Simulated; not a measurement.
Consider the redistribution: `[CH3][Zn][SiH2]N` + `NB(O)[TeH]` → `N[SiH2]B(N)O` + `[CH3][Zn][TeH]`.

Calculated with an electronic-structure code (gas phase, PBE0-D4/def2-TZVP geometries, no zero-point term in ΔE). CCSD(T)/CBS is the MP2 limit (def2-TZVPP, def2-QZVPP) plus CCSD(T) − MP2 in def2-TZVPP, frozen cores. Functionals use def2-TZVPP. B3LYP here is the variant with VWN-RPA as its local correlation; programs differ in this. HSE06 is defined as in plane-wave codes. Elements past krypton have def2 core potentials. For Te outer-core shells are correlated without core-valence functions, which leaves a few kJ/mol of doubt a bond. Scalar relativity is left out up to krypton. Each species was taken in one conformer, which may not be the lowest.

`[CH3][Zn][SiH2]N`:

Cartesian coordinates in Å:
```
C 0.563 2.210 1.593
Zn -0.072 0.657 0.592
Si -0.850 -1.247 -0.618
N 0.424 -1.897 -1.605
H 0.863 1.927 2.606
H -0.217 2.971 1.674
H 1.428 2.666 1.103
H -1.260 -2.343 0.311
H -2.107 -0.928 -1.379
H 0.977 -1.267 -2.162
H 0.253 -2.750 -2.116
```

`NB(O)[TeH]`:

Cartesian coordinates in Å:
```
N 0.009 0.509 -0.873
B -0.197 -0.009 0.413
O -1.073 0.509 1.323
Te 0.894 -1.760 1.143
H -0.479 1.312 -1.233
H 0.661 0.109 -1.522
H -1.560 1.278 1.018
H 1.744 -1.948 -0.268
```

`N[SiH2]B(N)O`:

Cartesian coordinates in Å:
```
N 1.198 -1.522 -0.148
Si 0.656 -0.067 -0.924
B -0.728 0.794 0.285
N -1.373 -0.034 1.210
O -1.072 2.125 0.265
H 1.716 -2.196 -0.691
H 1.604 -1.442 0.772
H 1.743 0.914 -1.267
H 0.091 -0.488 -2.239
H -2.081 0.298 1.845
H -1.188 -1.021 1.256
H -0.565 2.639 -0.363
```

`[CH3][Zn][TeH]`:

```xyz
7

C     0.014   -0.555    1.281
Zn    0.094   -0.082   -0.602
Te    0.198    0.521   -3.019
H     1.006   -0.818    1.653
H    -0.363    0.287    1.865
H    -0.653   -1.406    1.434
H    -0.295    2.054   -2.613
```

| level | ΔE (kcal/mol) | difference from CCSD(T)/CBS |
| --- | --- | --- |
| B3LYP-D4 | -15.6 | 0.4 |
| r2SCAN0-D4 | -16.3 | -0.3 |
| PBE | -14.6 | 1.4 |
| revPBE | -14.3 | 1.7 |
| r2SCAN0 | -16.2 | -0.2 |
| HSE06 | -15.6 | 0.4 |
| BHLYP | -17.1 | -1.1 |
| CAM-B3LYP | -16.0 | 0.0 |
| LC-ωPBE | -15.4 | 0.6 |
| RPA@PBE/def2-TZVPP | -14.2 | 1.8 |
| MP2/def2-SVP | -16.4 | -0.4 |
| CCSD(T)/def2-SVP | -16.4 | -0.4 |
| MP2/def2-TZVPP | -15.0 | 1.0 |
| HF/def2-QZVPP | -19.0 | -3.0 |
| MP2/def2-QZVPP | -15.5 | 0.5 |
| MP2/CBS(def2) | -15.8 | 0.2 |
| CCSD(T)/CBS | -16.0 | 0 |

Largest T1 diagnostic among the species: 0.013.

Leaving LDA and LC-ωPBE aside and taking each functional with its dispersion term where it has one, the values, not all of them listed here, spread over 2.9 kcal/mol, from BHLYP-D4 to revPBE-D4. From BLYP to BHLYP (50 % exact exchange), in def2-TZVPP and without D4, ΔE moves by −2.1 kcal/mol.

CCSD(T)/CBS has its own doubt, a few kJ/mol and more with outer-core shells, so smaller differences from it don't rank the levels.

Wall times of runs on species here (7 to 12 atoms): revPBE-D4/def2-TZVPP single point (4 runs), 0.9 to 2 s each; LC-wPBE/def2-TZVPP single point (4 runs), 1.1 to 2.8 s each; BHLYP-D4/def2-TZVPP single point (4 runs), 1.2 to 3.7 s each; CCSD(T)/def2-SVP single point (2 runs), 2.1 to 5.5 s each; PBE0-D4/def2-TZVP relaxation (4 runs), 11 to 31 s each; CCSD(T)/def2-TZVPP single point (2 runs), 54 s to 2 min each. They ran on 2 to 4 threads of various AMD EPYC and Arm Neoverse processors. The hosts were shared, and the program was a development build.
